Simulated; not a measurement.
The structure below was handed to an optimiser as a first guess. SiBr4 (intended: SMILES Br[Si](Br)(Br)Br), bond Si2-Br5 stretched by 0.5 A.

```xyz
5

Br    -1.1549    -1.4672    -1.2292
Si    -0.0097     0.0428    -0.0987
Br    -1.1604     1.9299    -0.0131
Br     1.9464     0.3801    -1.0733
Br     0.3784    -0.8856     2.4144
```
Charge 0, spin multiplicity 1.

Calculation: PBE0/def2-TZVP, restricted.

After 5 energy evaluations the energy has fallen by 103.3 kJ/mol and the intended bonds are there. The end point (Td): not tested (no Hessian).

Final geometry:
```xyz
5

Br    -1.1355    -1.4900    -1.1449
Si     0.0000     0.0000     0.0000
Br    -1.1292     1.8813     0.0747
Br     1.9379     0.3478    -0.9712
Br     0.3266    -0.7390     2.0414
```

Bonds are judged by distance (1.2 times the sum of covalent radii, 1.32 for bridging hydrogen, 1.5 where pieces are held stiffly; atoms across a flat four-ring of two O, N, S or halogen bridges, and doubly bridged s-block atoms, are not joined).
